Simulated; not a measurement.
Species: trans-1,3,3,3-tetrafluoropropene, C₃H₂F₄, charge 0, multiplicity 1. SMILES: C(/F)=C\C(F)(F)F
Structure (B3LYP-D3(BJ)/def2-TZVP minimum search):
```
C
C 1 1.3197
F 2 1.3360 1 121.33
H 2 1.0810 1 125.77 3 -180.00
H 1 1.0811 2 121.74 4 -180.00
C 1 1.4880 5 116.37 2 -180.00
F 6 1.3480 1 112.87 5 180.00
F 6 1.3505 7 107.24 1 122.95
F 6 1.3505 7 107.24 8 114.10
```

Property: vertical ionisation energy (to the doublet state of charge +1; each state is the SCF solution reached for its spin), in eV. Valence correlation only, unless marked. Open shells are spin-unrestricted. No spin-orbit coupling. No relativistic terms. CBS(X,Y): correlation extrapolated as X^-3; Hartree-Fock from the larger set. [CCSD(T)-MP2]/basis is that difference in the basis named.

```json
[
 {"level": "HF/aug-cc-pVDZ", "program": "unnamed code", "vertical ionisation energy (eV)": "10.13"},
 {"level": "r2SCAN/def2-TZVPD", "program": "unnamed code", "vertical ionisation energy (eV)": "10.94"},
 {"level": "PBE0/def2-TZVPD", "program": "unnamed code", "vertical ionisation energy (eV)": "11.10"},
 {"level": "wB97M-V/def2-TZVPD", "program": "unnamed code", "vertical ionisation energy (eV)": "11.16"},
 {"level": "MP2/aug-cc-pVDZ", "program": "unnamed code", "vertical ionisation energy (eV)": "11.35"},
 {"level": "MP2/aug-cc-pVTZ", "program": "unnamed code", "vertical ionisation energy (eV)": "11.48"},
 {"level": "RI-MP2/aug-cc-pVTZ", "program": "unnamed code", "vertical ionisation energy (eV)": "11.48"},
 {"level": "RI-MP2/CBS(aug-cc-pVTZ,aug-cc-pVQZ)", "program": "unnamed code", "vertical ionisation energy (eV)": "11.59"},
 {"level": "SCS-MP2/aug-cc-pVTZ", "program": "unnamed code", "vertical ionisation energy (eV)": "11.45"},
 {"level": "RI-MP2/CBS(aug-cc-pVTZ,aug-cc-pVQZ)+[CCSD(T)-MP2]/aug-cc-pVTZ", "program": "unnamed code", "vertical ionisation energy (eV)": "11.48"}
]
```
